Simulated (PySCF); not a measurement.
Al2(mu-H)2(Br)4 (Al2Br4H2), SMILES [Br][AlH][Br].[Br][AlH][Br] (of the two monomers; the molecule is their bridged dimer), neutral, multiplicity 1.

Geometry: PBE-D3(BJ)/def2-SVP. The isomer is the one that the SMILES or the coordinates give; other isomers of the formula were not compared.

Two levels are set side by side: PBE/def2-TZVP (PySCF) and ωB97X/def2-TZVP (PySCF). Same geometry, gas phase. Differences are taken from unrounded values.

| quantity | ωB97X | PBE | PBE minus ωB97X |
|---|---|---|---|
| orbital gap (eV) | 11.11 | 4.65 | -6.46 |
| highest occupied level (eV) | -11.07 | -7.48 | 3.59 |
| lowest empty level (eV) | 0.04 | -2.83 | -2.87 |

Without exact exchange PBE keeps part of each electron's self-repulsion, which lifts occupied levels and narrows the gap. Differences between two approximate levels are no errors against the true value.

Rough cost on one machine, each run with all the roots and properties that it gave: ωB97X against PBE within a factor of 2.
